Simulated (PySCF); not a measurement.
# Electron correlation in Li (lithium, neutral)

[He] 3d1, 2D determinant (an excited configuration). Computed with PySCF 2.14 in aug-cc-pCVTZ (7s6p4d2f, 59 functions), with no relativity, point nucleus. Frozen: nothing; 3 electrons correlated.

| level | correlation energy (mhartree) |
| --- | --- |
| CCSD | -40.29 |
| (T) | 0.00 |
| CCSD(T) | -40.29 |

Diagnostics: T1 = 0.00057, D1 = 0.0011, largest double amplitude 0.018.

The outer electron is Rydberg-like, and this basis confines it to a smaller radius and binds it less than a complete one would.

Cost of the coupled-cluster step: 2.5 s of wall time on 1 thread of Neoverse-V1 (shared host), for 3 correlated electrons.
